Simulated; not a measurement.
Ideal-gas functions of CF2GeN (`N#[C][Ge]([F])[F]`) radical at 400 K and 1 bar, from a frequency run at PBE0-D4/def2-TZVP.

Molar mass 136.62 g/mol, point group Cs (symmetry number 1), electronic degeneracy 2, moments of inertia 87.889, 193.519, 249.045 u Å². Harmonic wavenumbers (cm⁻¹, unscaled): 113, 145, 224, 309, 334, 483, 720, 735, 2318.

Use S(trans) = R[1.5 ln M + 2.5 ln T − 1.1517]; rotational temperatures θ = 24.2544 K / I; S(rot) = R[ln(√π/σ · √(T³/θAθBθC)) + 1.5]; for each mode x = 1.438777 ν̃/T, S = R[x/(eˣ − 1) − ln(1 − e⁻ˣ)] and H = RT x/(eˣ − 1); 1 cm⁻¹ = 0.0119627 kJ/mol; R = 8.31446 J/(mol·K).

Problem. By hand: the entropy, in J/(mol·K).

Solution. Translation 176.3. Rotation: θ = 0.276, 0.1253, 0.0974 K, giving 115.6. Vibration, mode by mode: 15.86, 13.82, 10.33, 7.85, 7.27, 4.69, 2.40, 2.30, 0.02, in all 64.5. Electronic 5.8. Sum 362.2 J/(mol·K).

Problem. By hand: H − E and G − E in kJ/mol, counted from the electronic energy.

Solution. Zero-point energy ½ × 5381 × 0.0119627 = 32.2; thermal vibration 13.5; translation, rotation and pV give 4 RT = 13.3. H − E = 59.0 kJ/mol, and G − E = 59.0 − 400 × 362.2/1000 = -85.9 kJ/mol.

Vibration gives 18 % of the entropy, 29.7 J/(mol·K) of it from the modes under 150 cm⁻¹: soft modes count most, and the harmonic formula is weakest for them.

Wall times of runs on this molecule (5 atoms): PBE0-D4/def2-TZVP relaxation, 48 s; PBE0-D4/def2-TZVP vibrational analysis, 3 min. They ran on 2 threads (processor not recorded). The program was a development build.
